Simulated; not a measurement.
Input:

```yaml
crystal:
  periodic: [false, false, false]
  atoms:
    - { symbol: B, position_ang: [-0.254437, -0.531454, 0.277862] }
    - { symbol: Cl, position_ang: [1.895918, -0.194328, -0.233411] }
    - { symbol: F, position_ang: [-0.787876, -1.306414, -0.661869] }
    - { symbol: F, position_ang: [-0.284484, -0.902059, 1.544794] }
    - { symbol: H, position_ang: [0.786328, 0.907657, -0.204956] }
    - { symbol: O, position_ang: [-0.417919, 0.928296, 0.040383] }
    - { symbol: H, position_ang: [-0.93753, 1.098401, -0.762904] }
basis:
  gaussian: { orbitals: def2-SVP }
hamiltonian:
  xc: b3lyp
md:
  timestep: 0.5
  n_steps: 200
  ensemble: nve
  temperature: 300.0
  initial_velocities: maxwell_boltzmann
  seed: 7539
```

Launched with:

```bash
$ dft run input.yaml --threads 2 --pin off --max-ram 3072MiB --backend cpu --events-out ev --progress --plain --runs-dir out
```

Hardware: 2 threads of Arm Neoverse V1, with other jobs on the host.

Roughly how long does this run take, and how much memory?

5.3 min, with a peak of 0.16 GiB, for 201 ionic steps.
